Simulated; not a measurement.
```yaml
crystal:
  periodic: [true, true, true]
  atoms:
    - {symbol: Sm, position_ang: [0.000414, -0.000549, 0.000238]}
    - {symbol: F, position_ang: [-0.023436, -0.003690, 2.268872]}
    - {symbol: F, position_ang: [0.022802, 0.004306, -2.268083]}
    - {symbol: F, position_ang: [2.268951, 0.011574, 0.016983]}
    - {symbol: F, position_ang: [-2.268001, -0.010206, -0.017435]}
    - {symbol: F, position_ang: [-0.009236, 2.287894, 0.002353]}
    - {symbol: F, position_ang: [0.008516, -2.289319, -0.002928]}
basis:
  gaussian: {orbitals: def2-SVP}
total_charge: -3
magnetization: {spin_polarized: true, initial_magnetization: 5}
hamiltonian: {xc: {name: r2SCAN0}}
scf: {omitted_lower_state_checks: [starts]}
output: {forces: true}
```

```sh
$ dft run in.yaml --threads 4 --pin off --events-out ev --progress --plain --max-ram 8704MiB
```

It prints (some lines left out):

```
Error: YAML parse error: error: line 2 column 3: crystal: missing field `lattice` (a structure is typed as `lattice` and `atoms`, a molecule's as `atoms` in Å alone, or read from a run's directory, `checkpoint`)
 --> <input>:2:3
1 | crystal:
2 |   periodic: [true, true, true]
3 |   atoms:
4 |     - {symbol: Sm, position_ang: [0.000414, -0.000549, 0.000238]}
```

Question: What is wrong with this run?

Answer: The species is marked periodic without a cell. The input was rejected before any iteration.

Run time: the run behind this (7 atoms in its input) lasted 0.05 s of wall time on 4 threads of Intel Xeon 6975P-C. The host was shared, and the program was a development build.
